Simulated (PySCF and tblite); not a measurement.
The numbers below are computed, except where a source is named.
System: C₅H₁₁NO, numbered as in [CH3:1][N:2]1[CH2:3][CH2:4][CH2:5][O:6][CH2:7]1.

For the pyramidal inversion at N2: electronic barrier 5.97 kcal/mol, zero-point change -1.17 kcal/mol, thermal and entropy terms at 250 K a further -0.10 kcal/mol (symmetry numbers apart). The minimum is C1, the saddle C1. Level: BP86/pcSseg-1 + D3(BJ) on GFN2-xTB stationary points, with GFN2-xTB thermal terms. Rates follow Eyring's equation with the number of equivalent paths and no tunnelling. Run with tblite and PySCF.

(1) How many equivalent paths lead out of the minimum?

(2) Work out the rate at 250 K.

## Answers

(1) 1: the symmetry number of the minimum is 1, that of the saddle displaced along its mode 1.

(2) ΔG‡ = 4.70 kcal/mol; k_B T/h = 5.2×10¹² s⁻¹; exp(−ΔG‡/RT) = 7.8×10⁻⁵; times 1 gives k = 4×10⁸ s⁻¹. Wigner's tunnelling factor for the 218i cm⁻¹ mode would be 1.07.

Cost: the calculation behind this (18 atoms in its input) needed 83 s of wall time on one thread of Intel Xeon 6975P-C, with a peak memory of 0.63 GiB. The host was shared with other jobs, which can slow a run.
